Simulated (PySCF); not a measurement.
PySCF input (TPSSh/def2-TZVPD):

```python
from pyscf import gto, scf, dft

mol = gto.M(
    atom='''
    O     0.72648472   -0.37165007    0.01184410
    O    -0.57788575    0.41299156   -0.01217155
    H    -1.18879170   -0.33073200    0.00261956
    ''',
    basis='def2-tzvpd',
    charge=-1,
    spin=0,
    verbose=4,
)

mf = dft.RKS(mol, xc='tpssh').density_fit(auxbasis='def2-universal-jkfit')
mf.grids.level = 3
mf.conv_tol = 1e-9
mf.max_cycle = 100
mf.max_memory = 1500
mf.kernel()
if not mf.converged:
    mf = mf.newton()
    mf.kernel(mf.make_rdm1())
mf.analyze()
```

End of the output:

```
Extra cycle  E= -151.004562050525  delta_E= 1.17e-10  |g|= 2.82e-05  |ddm|= 3.84e-05
converged SCF energy = -151.004562050525
**** SCF Summaries ****
Total Energy =                        -151.004562050524783
Nuclear Repulsion Energy =              28.854234180895755
One-electron Energy =                 -270.603556954882436
Two-electron Energy =                   90.744760723461894
Two-electron Coulomb Energy =          108.395355619441517
DFT Exchange-Correlation Energy =      -17.650594895979630
HOMO-LUMO gap [eV] =                     2.617853336161228
**** MO energy ****
MO #1   energy= -18.8299403784179  occ= 2
MO #2   energy= -18.7554998626831  occ= 2
MO #3   energy= -0.74903380936037  occ= 2
MO #4   energy= -0.512622373215173 occ= 2
MO #5   energy= -0.19729288534014  occ= 2
MO #6   energy= -0.106885424392989 occ= 2
MO #7   energy= -0.0732987005914335 occ= 2
MO #8   energy= 0.0527360045568985 occ= 2
MO #9   energy= 0.0760159098331897 occ= 2
MO #10  energy= 0.17222024629136   occ= 0
MO #11  energy= 0.200005477438486  occ= 0
MO #12  energy= 0.235946403621727  occ= 0
MO #13  energy= 0.245731683127477  occ= 0
MO #14  energy= 0.271938549004773  occ= 0
MO #15  energy= 0.280936135134854  occ= 0
MO #16  energy= 0.281231447409111  occ= 0
MO #17  energy= 0.287091962532813  occ= 0
MO #18  energy= 0.370535839544152  occ= 0
MO #19  energy= 0.383540616550025  occ= 0
MO #20  energy= 0.430700834665271  occ= 0
MO #21  energy= 0.451136147626728  occ= 0
MO #22  energy= 0.460829823810084  occ= 0
MO #23  energy= 0.612578721922532  occ= 0
MO #24  energy= 0.619438954277921  occ= 0
MO #25  energy= 0.635759351860728  occ= 0
MO #26  energy= 0.676915086780893  occ= 0
MO #27  energy= 0.679782696432565  occ= 0
MO #28  energy= 0.689936458187092  occ= 0
MO #29  energy= 0.71141474072051   occ= 0
MO #30  energy= 0.7229021086639    occ= 0
MO #31  energy= 0.733948637582691  occ= 0
MO #32  energy= 0.788430776312467  occ= 0
MO #33  energy= 0.859426131181706  occ= 0
MO #34  energy= 0.903135939105789  occ= 0
MO #35  energy= 0.920802442122379  occ= 0
MO #36  energy= 1.03188288340586   occ= 0
MO #37  energy= 1.06844010955898   occ= 0
MO #38  energy= 1.0803365857358    occ= 0
MO #39  energy= 1.12644277041679   occ= 0
MO #40  energy= 1.16733569627861   occ= 0
MO #41  energy= 1.41233566853883   occ= 0
MO #42  energy= 1.7327209722763    occ= 0
MO #43  energy= 1.75651241888822   occ= 0
MO #44  energy= 1.80982050965262   occ= 0
MO #45  energy= 1.96382693491146   occ= 0
MO #46  energy= 1.99861372114518   occ= 0
MO #47  energy= 2.0218421333781    occ= 0
MO #48  energy= 2.06634985358176   occ= 0
MO #49  energy= 2.12742204562127   occ= 0
MO #50  energy= 2.30123773644602   occ= 0
MO #51  energy= 2.38089781424506   occ= 0
MO #52  energy= 2.5545594666318    occ= 0
MO #53  energy= 2.62000984285867   occ= 0
MO #54  energy= 2.72635110725854   occ= 0
MO #55  energy= 2.91901969748521   occ= 0
MO #56  energy= 2.97571315721849   occ= 0
MO #57  energy= 2.99665570968706   occ= 0
MO #58  energy= 3.09961869383523   occ= 0
MO #59  energy= 3.18622556012576   occ= 0
MO #60  energy= 3.32786774232795   occ= 0
MO #61  energy= 3.41868099421033   occ= 0
MO #62  energy= 4.11167429799962   occ= 0
MO #63  energy= 4.26427521853576   occ= 0
MO #64  energy= 5.09903662267079   occ= 0
MO #65  energy= 5.16870473773422   occ= 0
MO #66  energy= 5.25956003998911   occ= 0
MO #67  energy= 5.27890825820554   occ= 0
MO #68  energy= 5.40727740215254   occ= 0
MO #69  energy= 5.5277039511516    occ= 0
MO #70  energy= 5.53338906466837   occ= 0
MO #71  energy= 5.63917142332163   occ= 0
MO #72  energy= 5.72586080923378   occ= 0
MO #73  energy= 5.73531449648279   occ= 0
MO #74  energy= 5.99360552676215   occ= 0
MO #75  energy= 6.04899139618794   occ= 0
MO #76  energy= 6.41226970258533   occ= 0
MO #77  energy= 6.55797800034351   occ= 0
MO #78  energy= 6.65832639109263   occ= 0
MO #79  energy= 6.68603832660371   occ= 0
MO #80  energy= 6.7289667245141    occ= 0
MO #81  energy= 6.73346498626403   occ= 0
MO #82  energy= 6.78045826776788   occ= 0
MO #83  energy= 7.03096345595884   occ= 0
MO #84  energy= 7.12622231572778   occ= 0
MO #85  energy= 7.18548620675838   occ= 0
MO #86  energy= 7.43282296549469   occ= 0
MO #87  energy= 8.15439280889405   occ= 0
MO #88  energy= 43.7107788880056   occ= 0
MO #89  energy= 44.3426057278435   occ= 0
 ** Mulliken pop on meta-lowdin orthogonal AOs  **
 ** Mulliken pop  **
pop of  0 O 1s            1.99997
pop of  0 O 2s            1.92848
pop of  0 O 3s            0.00861
pop of  0 O 4s            0.00130
pop of  0 O 5s            0.00064
pop of  0 O 6s            0.00030
pop of  0 O 2px           1.14969
pop of  0 O 2py           1.66231
pop of  0 O 2pz           1.95753
pop of  0 O 3px           0.01015
pop of  0 O 3py           0.01997
pop of  0 O 3pz           0.02744
pop of  0 O 4px           0.00093
pop of  0 O 4py           0.00225
pop of  0 O 4pz           0.00322
pop of  0 O 5px           0.00044
pop of  0 O 5py           0.00011
pop of  0 O 5pz           0.00006
pop of  0 O 3dxy          0.00096
pop of  0 O 3dyz          0.00025
pop of  0 O 3dz^2         0.00057
pop of  0 O 3dxz          0.00090
pop of  0 O 3dx2-y2       0.00075
pop of  0 O 4dxy          0.00023
pop of  0 O 4dyz          0.00058
pop of  0 O 4dz^2         0.00009
pop of  0 O 4dxz          0.00141
pop of  0 O 4dx2-y2       0.00075
pop of  0 O 5dxy          0.00057
pop of  0 O 5dyz          0.00102
pop of  0 O 5dz^2         0.00004
pop of  0 O 5dxz          0.00274
pop of  0 O 5dx2-y2       0.00146
pop of  0 O 4f-3          0.00008
pop of  0 O 4f-2          0.00003
pop of  0 O 4f-1          0.00002
pop of  0 O 4f+0          0.00003
pop of  0 O 4f+1          0.00005
pop of  0 O 4f+2          0.00001
pop of  0 O 4f+3          0.00007
pop of  1 O 1s            1.99997
pop of  1 O 2s            1.74103
pop of  1 O 3s            0.00812
pop of  1 O 4s            0.00226
pop of  1 O 5s            0.00108
pop of  1 O 6s            0.00030
pop of  1 O 2px           1.19407
pop of  1 O 2py           1.54033
pop of  1 O 2pz           1.97323
pop of  1 O 3px           0.00310
pop of  1 O 3py           0.00182
pop of  1 O 3pz           0.00776
pop of  1 O 4px           0.00018
pop of  1 O 4py           0.00046
pop of  1 O 4pz           0.00017
pop of  1 O 5px           0.00013
pop of  1 O 5py           0.00056
pop of  1 O 5pz           0.00027
pop of  1 O 3dxy          0.00492
pop of  1 O 3dyz          0.00166
pop of  1 O 3dz^2         0.00236
pop of  1 O 3dxz          0.00364
pop of  1 O 3dx2-y2       0.00301
pop of  1 O 4dxy          0.00124
pop of  1 O 4dyz          0.00079
pop of  1 O 4dz^2         0.00025
pop of  1 O 4dxz          0.00399
pop of  1 O 4dx2-y2       0.00220
pop of  1 O 5dxy          0.00144
pop of  1 O 5dyz          0.00117
pop of  1 O 5dz^2         0.00011
pop of  1 O 5dxz          0.00448
pop of  1 O 5dx2-y2       0.00236
pop of  1 O 4f-3          0.00014
pop of  1 O 4f-2          0.00002
pop of  1 O 4f-1          0.00023
pop of  1 O 4f+0          0.00011
pop of  1 O 4f+1          0.00011
pop of  1 O 4f+2          0.00000
pop of  1 O 4f+3          0.00019
pop of  2 H 1s            0.67424
pop of  2 H 2s            0.01112
pop of  2 H 3s            0.00576
pop of  2 H 2px           0.00202
pop of  2 H 2py           0.00214
pop of  2 H 2pz           0.00617
pop of  2 H 3px           0.00200
pop of  2 H 3py           0.00056
pop of  2 H 3pz           0.00075
 ** Mulliken atomic charges  **
charge of    0O =     -0.78597
charge of    1O =     -0.50926
charge of    2H =      0.29523

WARN: System has nonzero charge -1; the dipole moment is origin-dependent.
Location of origin: [0. 0. 0.]

Dipole moment(X, Y, Z, Debye): -2.81098, -0.07183, -0.01045
```
